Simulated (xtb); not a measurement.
xtb input (GFN2-xTB):

```bash
xtb mol.xyz --gfn 2 --sp --chrg 1 --uhf 2
```
mol.xyz:
```
2

Sn    -0.00000000    -0.00000000    -0.99765710
Br     0.00000000     0.00000000     1.42522443
```

End of the output:

```
         :::::::::::::::::::::::::::::::::::::::::::::::::::::
         ::                     SUMMARY                     ::
         :::::::::::::::::::::::::::::::::::::::::::::::::::::
         :: total energy              -5.630222494774 Eh    ::
         :: gradient norm              0.088429227979 Eh/a0 ::
         :: HOMO-LUMO gap              0.000000006407 eV    ::
         ::.................................................::
         :: SCC energy                -5.634087403644 Eh    ::
         :: -> isotropic ES            0.129737179570 Eh    ::
         :: -> anisotropic ES         -0.001246336558 Eh    ::
         :: -> anisotropic XC         -0.005725051361 Eh    ::
         :: -> dispersion             -0.001012418425 Eh    ::
         :: repulsion energy           0.003864908870 Eh    ::
         :: add. restraining           0.000000000000 Eh    ::
         :: total charge               1.000000000005 e     ::
         :::::::::::::::::::::::::::::::::::::::::::::::::::::

           -------------------------------------------------
          |                Property Printout                |
           -------------------------------------------------

    * Orbital Energies and Occupations

         #    Occupation            Energy/Eh            Energy/eV
      -------------------------------------------------------------
         1        2.0000           -1.1522498             -31.3543
Note: The following floating-point exceptions are signalling: IEEE_UNDERFLOW_FLAG IEEE_DENORMAL
normal termination of xtb
         2        2.0000           -1.0911963             -29.6930
         3        1.7118           -0.7640073             -20.7897
         4        1.7118           -0.7640073             -20.7897
         5        1.5764           -0.7634413             -20.7743
         6        0.5000           -0.5386411             -14.6572 (HOMO)
         7        0.5000           -0.5386411             -14.6572 (LUMO)
         8                         -0.4677961             -12.7294
         9                         -0.4538392             -12.3496
        10                         -0.4538392             -12.3496
        11                         -0.3964319             -10.7875
        12                         -0.3964319             -10.7875
        13                         -0.2646309              -7.2010
        14                         -0.2646309              -7.2010
        15                         -0.2296236              -6.2484
        16                         -0.2249584              -6.1214
        17                         -0.2249584              -6.1214
        18                          0.3976608              10.8209
      -------------------------------------------------------------
                  HL-Gap            0.0000000 Eh            0.0000 eV
             Fermi-level           -0.6508948 Eh          -17.7117 eV

     #   Z          covCN         q      C6AA      α(0)
     1  50 Sn       0.837     0.516   483.422    48.283
     2  35 Br       0.837     0.484   172.006    21.145

 Mol. C6AA /au·bohr⁶  :       1213.025884
 Mol. C8AA /au·bohr⁸  :     121223.568392
 Mol. α(0) /au        :         69.428189

Wiberg/Mayer (AO) data.
largest (>0.10) Wiberg bond orders for each atom

 ---------------------------------------------------------------------------
     #   Z sym  total        # sym  WBO       # sym  WBO       # sym  WBO
 ---------------------------------------------------------------------------
     1  50 Sn   0.866 --     2 Br   0.866
     2  35 Br   0.866 --     1 Sn   0.866
 ---------------------------------------------------------------------------

Topologies differ in total number of bonds
Writing topology from bond orders to xtbtopo.mol

molecular dipole:
                 x           y           z       tot (Debye)
 q only:        0.000       0.000       0.333
   full:        0.000      -0.000      -0.827       2.103
molecular quadrupole (traceless):
                xx          xy          yy          xz          yz          zz
 q only:       -2.673       0.000      -2.673       0.000       0.000       5.346
  q+dip:       -1.519       0.000      -1.519       0.000      -0.000       3.037
   full:       -0.553      -0.000      -0.553      -0.000       0.000       1.107

           -------------------------------------------------
          | TOTAL ENERGY               -5.630222494774 Eh   |
          | GRADIENT NORM               0.088429227979 Eh/α |
          | HOMO-LUMO GAP               0.000000006407 eV   |
           -------------------------------------------------

------------------------------------------------------------------------
------------------------------------------------------------------------
 total:
 SCF:
```
